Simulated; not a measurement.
System: C2H9Si2, charge 0, multiplicity 2. It need not be the lowest isomer of its formula. 
Geometry from a B3LYP-D3(BJ)/def2-TZVP optimisation:
SMILES: [SiH3]C[SiH2][CH2]
```xyz
13

C      2.7237    -0.0110     0.1145
Si     0.9732     0.4536     0.4585
C     -0.2451    -0.5799    -0.5405
Si    -2.0527    -0.1683    -0.2474
H      3.3052     0.4408    -0.6817
H      3.2437    -0.7878     0.6644
H      0.7665     1.8836     0.1196
H      0.6851     0.2577     1.9011
H     -0.0216    -0.4525    -1.6040
H     -0.0809    -1.6362    -0.3070
H     -2.4016    -0.3732     1.1789
H     -2.3205     1.2475    -0.5968
H     -2.9350    -1.0289    -1.0732
```
Charge 0, spin multiplicity 2.

Property: atomisation energy (electronic, to ground-state atoms), in eV. Valence correlation only, unless marked. Open shells are spin-unrestricted. No spin-orbit coupling. Non-relativistic. The coupled-cluster limit lacks core correlation, which all-electron functionals hold. Basis-set limits of correlation are two-point, X^-3; Hartree-Fock from the larger set. [CCSD(T)-MP2]/basis is that difference in the basis named.

| level | program | atomisation energy (eV) | minus last row |
|---|---|---|---|
| BLYP/def2-TZVPD | unnamed code | 43.83 | -1.13 |
| PBE0/6-31G* | unnamed code | 44.30 | -0.66 |
| PBE0-D3(BJ)/def2-TZVP | unnamed code + dftd3 | 44.77 | -0.19 |
| PBE0-D3(BJ)/def2-TZVPD | unnamed code + dftd3 | 44.78 | -0.18 |
| PBE0/def2-QZVPP | unnamed code | 44.58 | -0.38 |
| LC-wPBE-D4/def2-TZVPD | unnamed code + dftd4 | 44.92 | -0.04 |
| B2GP-PLYP/def2-TZVPD | unnamed code | 44.14 | -0.82 |
| PBE-QIDH/def2-TZVPD | unnamed code | 44.39 | -0.57 |
| MP2/cc-pV(T+d)Z | unnamed code | 43.74 | -1.22 |
| RI-MP2/cc-pV(T+d)Z | unnamed code | 43.74 | -1.22 |
| RI-MP2/CBS(cc-pV(T+d)Z,cc-pV(Q+d)Z) | unnamed code | 44.84 | -0.12 |
| SCS-MP2/cc-pV(T+d)Z | unnamed code | 44.04 | -0.92 |
| CCSD(T)/STO-3G | unnamed code | 51.09 | 6.13 |
| RI-MP2/CBS(cc-pV(T+d)Z,cc-pV(Q+d)Z)+[CCSD(T)-MP2]/cc-pV(D+d)Z | unnamed code | 44.92 | -0.04 |
| CCSD(T)/CBS(cc-pV(T+d)Z,cc-pV(Q+d)Z) | unnamed code | 44.96 | 0.00 |
